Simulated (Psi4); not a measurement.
C₃H₂N (SMILES [CH-]=CC#N), charge -1, singlet, at a GFN2-xTB geometry (a gas-phase anion, which may not be bound at this level).

Input for Psi4:
```
memory 2 GB

molecule {
-1 1
  C    -0.29085219   -1.68925099    0.01404687
  C     0.49767615   -0.58077414   -0.00168065
  C    -0.03750760    0.70088789   -0.00410519
  H     0.37158292   -2.61776265    0.01281106
  H     1.61946705   -0.53333380   -0.01420507
  N    -0.42956402    1.79513142   -0.00688174
}

set basis sto-3g

energy('tpss')
print_variables()
```

Question: Estimate the number of basis functions that TPSS/STO-3G in Psi4 returns for this input.

Answer: 22

Question: Estimate the nuclear repulsion energy that TPSS/STO-3G returns for this input.

Answer: 83.1670 Eh

Question: What total energy does TPSS/STO-3G give?

Answer: -167.9597 Eh

A gas-phase anion may not be bound at this level; its values then depend on the basis.
